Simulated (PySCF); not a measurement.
Al2(mu-OMe)2(Cl)4 (C2H6Al2Cl4O2), SMILES C[O][Al]([Cl])[Cl].C[O][Al]([Cl])[Cl] (of the two monomers; the molecule is their bridged dimer), neutral, multiplicity 1.

The structure is a stationary point at PBE-D3(BJ)/def2-SVP. The isomer is the one that the SMILES or the coordinates give; other isomers of the formula were not compared. One conformer was computed; it need not be the lowest.

Calculation: PySCF with TDA-PBE0/def2-SVP.

Vertical excitations.  State labels are in the subgroup C2h.

| state | symmetry | energy (eV) | λ (nm) | f | main pairs |
|---|---|---|---|---|---|
| S1 | Bu | 7.45 | 166 | 0.021 | HOMO→LUMO 94 % |
| S2 | Bg | 7.51 | 165 | 0.000 | HOMO−1→LUMO 93 % |
| S3 | Ag | 7.66 | 162 | 0.000 | HOMO−2→LUMO 93 % |
| S4 | Au | 7.70 | 161 | 0.000 | HOMO−3→LUMO 92 % |
| S5 | Bg | 7.95 | 156 | 0.000 | HOMO−5→LUMO 94 % |
| S6 | Au | 7.98 | 155 | 0.150 | HOMO−4→LUMO 93 % |
| S7 | Ag | 8.07 | 154 | 0.000 | HOMO→LUMO+1 49 %, HOMO−6→LUMO 37 % |
| S8 | Ag | 8.12 | 153 | 0.000 | HOMO−6→LUMO 54 %, HOMO→LUMO+1 38 % |
| S9 | Au | 8.15 | 152 | 0.000 | HOMO−1→LUMO+1 93 % |
| S10 | Bu | 8.16 | 152 | 0.169 | HOMO−7→LUMO 92 % |
| T1 | Bu | 7.19 | 172 | 0 | HOMO→LUMO 87 % |
| T2 | Bg | 7.23 | 171 | 0 | HOMO−1→LUMO 85 % |
| T3 | Ag | 7.40 | 167 | 0 | HOMO−2→LUMO 86 % |
| T4 | Au | 7.45 | 166 | 0 | HOMO−3→LUMO 84 % |
Triplets are in the Tamm–Dancoff approximation.
